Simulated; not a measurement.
A made-up structure of C$_{3}$H$_{3}$B, closed shell:

```xyz
7
angstrom
B -1.2206 1.0985 -0.4760
C -0.3452 0.5234 0.4344
C 0.5579 -0.5241 0.1588
C 1.3299 -1.4188 -0.0748
H 1.7144 -0.5003 0.2888
H -0.3607 0.9202 1.4522
H 2.0127 -2.2087 -0.2776
```

It is relaxed with PBE-D4/def2-SVP and then PBE0-D4/def2-TZVP. Atoms count as bonded within 1.22 times the sum of their covalent radii (H–H: 0.88 Å). The end point is not checked to be a true minimum.

(1) Does its bonding change? (Judge from chemistry; the calculation decides.)

Answers

(1) The calculation gives: Yes. Formed: B1–C3, B1–C4; broken: C3–H5.

Where it ends: The first stage lowers the energy by 4.87 eV in 25 steps. It ends as C₃H₃B ([CH]1[B]2[CH2][C]12):
B1  (0.031, 0.087, -0.493)
C2  (-0.431, 0.448, 0.833)
C3  (0.618, -0.373, 0.981)
C4  (1.226, -0.848, -0.299)
H5  (2.231, -0.488, -0.500)
H6  (-1.104, 0.975, 1.485)
H7  (1.117, -1.910, -0.501)
(Å)

Labels in which every atom is bracketed show which atoms are joined, not bond orders.

For scale, one of the runs: PBE0-D4/def2-TZVP relaxation, 142 basis functions, launched by `dft run in.yaml --threads 2 --pin off --events-out ev --progress --plain --max-ram 4352MiB`. The run took about 27 s on 2 CPU threads of an Intel Xeon Platinum 8259CL (shared host).
